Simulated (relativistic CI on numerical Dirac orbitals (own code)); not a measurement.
## Line list: Electric-dipole lines, Ts LXXXI

These numbers are calculated, not measured: Dirac-Coulomb-Breit CI, separate exchange-only KLI orbitals for each configuration, model QED (radiative potential, 1s self-energy scaled to tabulated hydrogen-like ionisation energies up to Z = 110 and extrapolated), unscaled Slater integrals (own radial code, finite nucleus).

CI space (outside the closed core [Ar] 3d10): 4s²4p⁶4d, 4s²4p⁶4f, 4s²4p⁵4d², 4s²4p⁵4d4f, 4s4p⁶4d², 4s4p⁶4d4f, 4s²4p⁶5s, 4s²4p⁶5p, 4p⁶4d³, 4p⁵4d⁴, 4p⁵4d³4f, 4s4p⁶4f², 4s4p⁵4f³, 4p⁶4f³. Double excitations out of closed p, d and f shells are left out; levels of such configurations are missing from the list, as are those of other unlisted configurations, and high levels can miss mixing partners.

| λ vac (Å) | Lower | Upper | A (s⁻¹) | gf | Branching (%) |
| --- | --- | --- | --- | --- | --- |
| 7.8381 | 4s²4p⁶4d ²D3/2 [1] | 4s²4p⁵4d² ²D°3/2 [110] | 1.18e+14 | 4.35e+00 | 99.9 |
| 7.8586 | 4s²4p⁶4f ²F°7/2 [24] | 4s²4p⁵4d4f ²D5/2 [156] | 7.58e+13 | 4.21e+00 | 93.4 |
| 7.8624 | 4s²4p⁶4d ²D5/2 [2] | 4s²4p⁵4d² ²P°3/2 [119] | 7.65e+13 | 2.84e+00 | 99.9 |
| 7.8761 | 4s²4p⁶4d ²D3/2 [1] | 4s²4p⁵4d² ²P°1/2 [109] | 5.65e+13 | 1.05e+00 | 99.9 |
| 7.8774 | 4s²4p⁶4d ²D5/2 [2] | 4s²4p⁵4d² ²F°7/2 [118] | 7.66e+13 | 5.70e+00 | 99.9 |
| 7.8851 | 4s²4p⁶4f ²F°7/2 [24] | 4s²4p⁵4d4f ²G9/2 [155] | 6.97e+13 | 6.50e+00 | 93.4 |
| 7.8979 | 4s²4p⁶4d ²D5/2 [2] | 4s²4p⁵4d² ²D°5/2 [117] | 7.71e+13 | 4.33e+00 | 99.9 |
| 8.0590 | 4s²4p⁶4d ²D3/2 [1] | 4s²4p⁵4d² ⁴G°5/2 [108] | 1.94e+13 | 1.14e+00 | 99.8 |
| 8.4162 | 4s²4p⁵4d4f ²I11/2 [35] | 4s4p⁶4d4f ⁴H°9/2 [170] | 5.36e+13 | 5.69e+00 | 60.0 |
| 8.4192 | 4s²4p⁵4d² ⁴F°5/2 [5] | 4s4p⁶4d² ⁴F5/2 [121] | 2.50e+13 | 1.59e+00 | 27.4 |
| 8.4198 | 4s²4p⁵4d² ²H°11/2 [13] | 4s4p⁶4d² ²G9/2 [132] | 5.17e+13 | 5.50e+00 | 58.2 |
| 8.4259 | 4s²4p⁵4d² ²G°7/2 [6] | 4s4p⁶4d² ⁴F5/2 [121] | 5.88e+13 | 3.76e+00 | 64.7 |
| 8.4319 | 4s²4p⁵4d² ⁴D°3/2 [3] | 4s4p⁶4d² ⁴F3/2 [120] | 3.53e+13 | 1.50e+00 | 37.9 |
| 8.4490 | 4s²4p⁵4d² ⁴G°9/2 [9] | 4s4p⁶4d² ⁴F7/2 [129] | 5.12e+13 | 4.38e+00 | 57.1 |
| 8.4507 | 4s²4p⁵4d² ²P°3/2 [7] | 4s4p⁶4d² ⁴P1/2 [122] | 8.45e+13 | 1.81e+00 | 92.2 |
| 8.4512 | 4s²4p⁵4d² ⁴G°11/2 [25] | 4s4p⁶4d² ⁴F9/2 [150] | 5.09e+13 | 5.45e+00 | 58.7 |
| 8.4518 | 4s²4p⁵4d² ⁴F°7/2 [10] | 4s4p⁶4d² ⁴F5/2 [130] | 3.87e+13 | 2.49e+00 | 42.8 |
| 20.271 | 4s²4p⁶4d ²D3/2 [1] | 4s²4p⁶4f ²F°5/2 [23] | 1.09e+13 | 4.03e+00 | 100.0 |
| 20.826 | 4s²4p⁵4d² ⁴F°5/2 [5] | 4s²4p⁵4d4f ⁴G7/2 [45] | 3.66e+12 | 1.90e+00 | 76.4 |
| 20.960 | 4s²4p⁵4d² ²G°7/2 [6] | 4s²4p⁵4d4f ²H9/2 [44] | 4.60e+12 | 3.03e+00 | 98.8 |
| 21.226 | 4s²4p⁵4d² ²H°11/2 [13] | 4s²4p⁵4d4f ²I13/2 [73] | 3.57e+12 | 3.37e+00 | 100.0 |
| 21.230 | 4s²4p⁵4d² ⁴G°9/2 [9] | 4s²4p⁵4d4f ⁴H11/2 [68] | 2.33e+12 | 1.89e+00 | 75.5 |
| 21.293 | 4s²4p⁶4d ²D5/2 [2] | 4s²4p⁵4d² ²D°5/2 [33] | 9.59e+12 | 3.91e+00 | 99.9 |
| 21.306 | 4s²4p⁶4d ²D3/2 [1] | 4s²4p⁵4d² ²P°1/2 [22] | 7.97e+12 | 1.08e+00 | 100.0 |
| 21.339 | 4s²4p⁶4f ²F°7/2 [24] | 4s²4p⁵4d4f ²F7/2 [106] | 7.04e+12 | 3.84e+00 | 76.7 |
| 21.439 | 4s²4p⁶4d ²D5/2 [2] | 4s²4p⁵4d² ²P°3/2 [32] | 7.13e+12 | 1.97e+00 | 99.9 |
| 21.619 | 4s²4p⁶4d ²D3/2 [1] | 4s²4p⁵4d² ²D°3/2 [21] | 7.17e+12 | 2.01e+00 | 99.9 |
| 22.125 | 4s²4p⁶4d ²D5/2 [2] | 4s²4p⁵4d² ²F°7/2 [31] | 4.01e+12 | 2.36e+00 | 100.0 |
| 22.503 | 4s²4p⁶4f ²F°5/2 [23] | 4s²4p⁵4d4f ²G7/2 [85] | 9.16e+12 | 5.57e+00 | 96.0 |
| 26.984 | 4s²4p⁵4d² ⁴G°11/2 [25] | 4s²4p⁵4d4f ⁴H13/2 [94] | 2.41e+12 | 3.68e+00 | 97.2 |

Terms are leading LS components. Brackets give the number of a level in order of energy, since labels repeat. The list gives strong lines, with weight on those to low levels, without lines whose two gauges differ by over a factor of 2.5, among the lowest 200 of 2140 levels, so that lines to higher ones, which can be the strongest, are missing. Levels whose partners in the same complex of configurations lie outside the list can be far off, and so can their lines. Rates are taken at the computed energies, electric ones in the length gauge.

At this charge energies of transitions that change n are usually good to better than 1 %, and those within a shell (Δn = 0) to a few per cent.

LS names give the leading component of a level, which can be under half, so a name can repeat, a term be missing and a line seem to break the LS rules.

Time and hardware: the calculation behind this took 2.6 s of wall time on one thread of Arm Neoverse N1. The host was shared, so the time is rough.
